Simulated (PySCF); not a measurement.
Members of one series of related molecules.

All values: PBE0/pcSseg-1 (PySCF) at GFN2-xTB geometries, gas phase, one conformer each.

(1) Rank by HOMO energy, lowest first.
A. `CO[SiH](C=O)OC`
B. `COC[SiH](OC)OC`
C. `CO[SiH](C1CC1)OC`
D. `CO[SiH](OC)C(F)(F)F`
E. `CO[SiH](OC)C(Cl)(Cl)Cl`
F. `CO[SiH](OC)C(C)=O`

(2) Rank by HOMO–LUMO gap, lowest first.
A. `CO[SiH](OC)C(Cl)(Cl)Cl`
B. `CO[SiH](OC)C(C)=O`
C. `CO[SiH](C=O)OC`
D. `CO[SiH](OC)C(F)(F)C(F)(F)F`
E. `C=N[SiH](OC)OC`
F. `CO[SiH](NC=O)OC`

(3) Rank by LUMO energy, highest first.
A. `CO[SiH](NC=O)OC`
B. `FC(F)(F)C(F)([SiH](OC)OC)F`
C. `CO[SiH](OC)N([SiH3])[SiH3]`
D. `CO[SiH](C=O)OC`
E. `CO[SiH](OC)C1CCC1`
F. `CO[SiH](OC)C1CC1`

## Answers

(1) D (-8.47 eV), E (-8.13 eV), C (-7.63 eV), B (-7.42 eV), A (-6.71 eV), F (-6.56 eV).

(2) C (5.33 eV), B (5.62 eV), E (6.06 eV), A (7.69 eV), F (8.05 eV), D (8.99 eV).

(3) F (1.29 eV), E (1.13 eV), B (0.70 eV), A (0.37 eV), C (0.14 eV), D (-1.38 eV).

All values together:

```
                    SMILES      formula  μ (D)  HOMO (eV)  LUMO (eV)  lowest IAO charge (e)  highest IAO charge (e)  lowest Hirshfeld charge (e)  highest Hirshfeld charge (e)
       CO[SiH](OC)C(F)(F)F   C3H7F3O2Si   3.81      -8.47       0.81             -0.647 (O)             +1.326 (Si)                   -0.227 (O)                   +0.447 (Si)
CO[SiH](OC)C(F)(F)C(F)(F)F   C4H7F5O2Si   2.61      -8.29       0.70             -0.647 (O)             +1.326 (Si)                   -0.225 (O)                   +0.436 (Si)
    CO[SiH](OC)C(Cl)(Cl)Cl  C3H7Cl3O2Si   3.41      -8.13      -0.44             -0.640 (O)             +1.342 (Si)                   -0.224 (O)                   +0.419 (Si)
           CO[SiH](NC=O)OC    C3H9NO3Si   2.23      -7.67       0.37             -0.648 (O)             +1.418 (Si)                   -0.261 (O)                   +0.486 (Si)
         CO[SiH](OC)C(C)=O    C4H10O3Si   2.31      -6.56      -0.94             -0.651 (O)             +1.284 (Si)                   -0.233 (O)                   +0.450 (Si)
         CO[SiH](OC)C1CCC1    C6H14O2Si   1.14      -7.31       1.13             -0.649 (O)             +1.316 (Si)                   -0.230 (O)                   +0.449 (Si)
            COC[SiH](OC)OC    C4H12O3Si   0.63      -7.42       1.23             -0.653 (O)             +1.353 (Si)                   -0.233 (O)                   +0.456 (Si)
CO[SiH](OC)N([SiH3])[SiH3]  C2H13NO2Si3   1.44      -7.66       0.14             -1.058 (N)             +1.390 (Si)                   -0.348 (N)                   +0.464 (Si)
         C/N=C/[SiH](OC)OC   C4H11NO2Si   0.35      -6.81      -0.58             -0.651 (O)             +1.341 (Si)                   -0.233 (O)                   +0.452 (Si)
            C=N[SiH](OC)OC    C3H9NO2Si   1.93      -6.96      -0.90             -0.637 (O)             +1.400 (Si)                   -0.238 (N)                   +0.467 (Si)
          CO[SiH](OC)C1CC1    C5H12O2Si   1.11      -7.63       1.29             -0.647 (O)             +1.334 (Si)                   -0.231 (O)                   +0.453 (Si)
            CO[SiH](C=O)OC     C3H8O3Si   2.51      -6.71      -1.38             -0.649 (O)             +1.304 (Si)                   -0.232 (O)                   +0.458 (Si)
```

Conformers: `[CH3:1][O:2][SiH:3]([O:4][CH3:5])[C:6]([F:7])([F:8])[F:9]` with C1–O2–Si3–O4 -172°, O2–Si3–O4–C5 -62°; `[CH3:1][O:2][SiH:3]([O:4][CH3:5])[C:6]([F:7])([F:8])[C:9]([F:10])([F:11])[F:12]` with C1–O2–Si3–O4 168°, O2–Si3–O4–C5 56°, O2–Si3–C6–F7 -75°; `[CH3:1][O:2][SiH:3]([O:4][CH3:5])[C:6]([Cl:7])([Cl:8])[Cl:9]` with C1–O2–Si3–O4 -174°, O2–Si3–O4–C5 -59°; `[CH3:1][O:2][SiH:3]([NH:4][CH:5]=[O:6])[O:7][CH3:8]` with C1–O2–Si3–N4 175°, O2–Si3–N4–C5 -175°, Si3–N4–C5–O6 2°, O2–Si3–O7–C8 178°; `[CH3:1][O:2][SiH:3]([O:4][CH3:5])[C:6]([CH3:7])=[O:8]` with C1–O2–Si3–O4 -167°, O2–Si3–O4–C5 -60°, O2–Si3–C6–C7 -128°; `[CH3:1][O:2][SiH:3]([O:4][CH3:5])[CH:6]1[CH2:7][CH2:8][CH2:9]1` with C1–O2–Si3–O4 -51°, O2–Si3–O4–C5 -174°, O2–Si3–C6–C7 -34°, Si3–C6–C7–C8 133°, C6–C7–C8–C9 -12°, C7–C8–C9–C6 12°, Si3–C6–C9–C8 -134°; `[CH3:1][O:2][CH2:3][SiH:4]([O:5][CH3:6])[O:7][CH3:8]` with C1–O2–C3–Si4 -178°, O2–C3–Si4–O5 -56°, C3–Si4–O5–C6 56°, C3–Si4–O7–C8 176°; `[CH3:1][O:2][SiH:3]([O:4][CH3:5])[N:6]([SiH3:7])[SiH3:8]` with C1–O2–Si3–O4 173°, O2–Si3–O4–C5 166°, O2–Si3–N6–Si7 149°; `[CH3:1]/[N:2]=[CH:3]/[SiH:4]([O:5][CH3:6])[O:7][CH3:8]` with N2–C3–Si4–O5 50°, C3–Si4–O5–C6 -54°, C3–Si4–O7–C8 -177°; `[CH2:1]=[N:2][SiH:3]([O:4][CH3:5])[O:6][CH3:7]` with C1–N2–Si3–O4 -110°, N2–Si3–O4–C5 -51°, N2–Si3–O6–C7 68°; `[CH3:1][O:2][SiH:3]([O:4][CH3:5])[CH:6]1[CH2:7][CH2:8]1` with C1–O2–Si3–O4 -52°, O2–Si3–O4–C5 -175°, O2–Si3–C6–C7 -59°; `[CH3:1][O:2][SiH:3]([CH:4]=[O:5])[O:6][CH3:7]` with C1–O2–Si3–C4 178°, O2–Si3–C4–O5 -167°, O2–Si3–O6–C7 168°.

Time and hardware: 12 timed runs behind this (PBE0/pcSseg-1 NMR shielding; inputs of 15 to 23 atoms) needed 23 to 87 s of wall time each (median 49 s), on one thread of Arm Neoverse N1 or Arm Neoverse V1 (where recorded). Some hosts were shared with other jobs.
